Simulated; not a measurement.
Br XVI, configuration [Ne] 3s2 3p5 3d2 4s1 (not the ground configuration). Method: scalar-relativistic Kohn-Sham, LDA (Slater exchange, Perdew-Zunger correlation), spin-unpolarised, spherical densities, point nucleus; computed with a radial shooting solver on a logarithmic mesh with Libxc functionals.

Normalised radial functions P(r) = r R(r), r in bohr:

```
   r/bohr * 3p (the largest magnitude, 1.57, reaches the edge; | marks zero)
 0.002346                             *
 0.002645                             *
 0.003006                             *
 0.003389                             *
 0.003821                             *
 0.004343                             *
 0.004897                             *
 0.005521                             *
 0.006225                             *
 0.007075                             *
 0.007978                             |*
 0.008995                             |*
  0.01022                             |*
  0.01153                             |*
    0.013                             |*
  0.01465                             | *
  0.01665                             | *
  0.01878                             |  *
  0.02117                             |  *
  0.02406                             |   *
  0.02713                             |    *
  0.03059                             |    *
  0.03449                             |     *
   0.0392                             |       *
   0.0442                             |        *
  0.04983                             |         *
  0.05664                             |           *
  0.06386                             |            *
    0.072                             |             *
  0.08118                             |              *
  0.09226                             |              *
    0.104                             |              *
   0.1173                             |              *
   0.1333                             |            *
   0.1503                             |         *
   0.1695                             |      *
   0.1911                             |  *
   0.2172                          *  |
   0.2448                     *       |
   0.2761               *             |
   0.3138         *                   |
   0.3538     *                       |
   0.3989   *                         |
   0.4497  *                          |
   0.5111   *                         |
   0.5763      *                      |
   0.6498          *                  |
   0.7385              *              |
   0.8327                  *          |
   0.9388                      *      |
    1.059                         *   |
    1.203                           * |
    1.356                            *|
    1.529                             *
    1.738                             *
     1.96                             *
     2.21                             *
    2.491                             *
    2.832                             *
    3.193                             *
```

3p: eigenvalue -620.28 eV, 1 radial node at r = 0.204 bohr, <r> = 0.493 bohr, 90 % of the charge inside 0.736 bohr.

The calculation behind this took 0.07 s (wall time) on one thread (processor not recorded).
